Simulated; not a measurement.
Th VI, configuration [Hg] 6p5 (the NIST ground configuration).

Method: scalar-relativistic Kohn-Sham, BLYP, spin-polarised, spherical densities, finite nucleus; open shells are filled with parallel spins first (spin-orbit coupling, left out, can overturn this in heavy ions); Fermi nuclear charge, rms radius 5.7848 fm; computed with a radial shooting solver on a logarithmic mesh with Libxc functionals.

Energy parts (hartree):
part                       energy
total                 -26430.0768
kinetic                30774.7402
electron-nucleus      -66472.5243
Hartree                 9720.6819
exchange-correlation    -452.9746

Orbitals (lengths in bohr, moments of r in powers of bohr; <r^-3> diverges for s and p1/2; r(90%) holds 90 % of the orbital's charge):
| orbital | occ. | eigenvalue (hartree) | <r> | <r^4> | r(90%) | <r^-3> |
|---|---|---|---|---|---|---|
| 1s up | 1 | -4041.232 | 0.01410 | 2.202e-07 | 0.0261 | - |
| 1s down | 1 | -4041.231 | 0.01410 | 2.202e-07 | 0.0261 | - |
| 2s up | 1 | -750.9277 | 0.05923 | 0.00003047 | 0.0924 | - |
| 2s down | 1 | -750.9269 | 0.05923 | 0.00003047 | 0.0924 | - |
| 2p up | 3 | -629.1902 | 0.05486 | 0.00002714 | 0.0897 | 43290 |
| 2p down | 3 | -629.1889 | 0.05486 | 0.00002714 | 0.0897 | 43290 |
| 3s up | 1 | -189.5302 | 0.1528 | 0.001077 | 0.224 | - |
| 3s down | 1 | -189.5292 | 0.1528 | 0.001077 | 0.224 | - |
| 3p up | 3 | -155.5196 | 0.1565 | 0.001264 | 0.234 | 10410 |
| 3p down | 3 | -155.5185 | 0.1565 | 0.001264 | 0.234 | 10410 |
| 3d up | 5 | -124.8944 | 0.1422 | 0.0009739 | 0.220 | 1180 |
| 3d down | 5 | -124.8934 | 0.1422 | 0.0009739 | 0.220 | 1180 |
| 4s up | 1 | -48.95169 | 0.3318 | 0.02208 | 0.475 | - |
| 4s down | 1 | -48.95001 | 0.3318 | 0.02208 | 0.475 | - |
| 4p up | 3 | -37.82444 | 0.3565 | 0.03038 | 0.515 | 2703 |
| 4p down | 3 | -37.82268 | 0.3565 | 0.03038 | 0.515 | 2703 |
| 4d up | 5 | -26.25020 | 0.3707 | 0.03860 | 0.549 | 277.7 |
| 4d down | 5 | -26.24827 | 0.3706 | 0.03859 | 0.549 | 277.7 |
| 4f up | 7 | -13.85756 | 0.3701 | 0.04678 | 0.576 | 61.19 |
| 4f down | 7 | -13.85553 | 0.3701 | 0.04676 | 0.576 | 61.20 |
| 5s up | 1 | -12.13593 | 0.6970 | 0.4135 | 0.984 | - |
| 5s down | 1 | -12.13163 | 0.6970 | 0.4133 | 0.984 | - |
| 5p up | 3 | -8.73725 | 0.7839 | 0.6795 | 1.12 | 620.8 |
| 5p down | 3 | -8.73303 | 0.7838 | 0.6782 | 1.12 | 620.8 |
| 5d up | 5 | -5.06651 | 0.9258 | 1.426 | 1.35 | 51.35 |
| 5d down | 5 | -5.05991 | 0.9245 | 1.415 | 1.35 | 51.46 |
| 6s up | 1 | -3.35777 | 1.499 | 8.701 | 2.11 | - |
| 6s down | 1 | -3.33066 | 1.496 | 8.675 | 2.11 | - |
| 6p up | 3 | -2.47329 | 1.769 | 17.09 | 2.50 | 119.0 |
| 6p down | 2 | -2.44310 | 1.771 | 17.26 | 2.51 | 119.1 |

The highest occupied level is 6p down at -66.480 eV. Summed over all electrons, <r^2> = 42.79 bohr^2, which gives a Langevin (diamagnetic) susceptibility term of -33.9 x 10^-6 cm^3/mol. The spin density at the nucleus is -9.56 e/bohr^3 (1s -1.37, 2s 0.44, 3s 0.50, 4s 0.29, 5s 0.81, 6s -10.22). Spin moment in Bohr magnetons: 1. For comparison, the ionisation energy in NIST's Atomic Spectra Database is 69 eV (theoretical). In exact Kohn-Sham theory the highest level is minus the ionisation energy, but local and semilocal functionals leave it too shallow, through self-interaction and a potential that decays too fast; potentials with the right tail come closer.

Time and hardware: the calculation behind this needed 0.32 s (wall time) on one thread (processor not recorded).
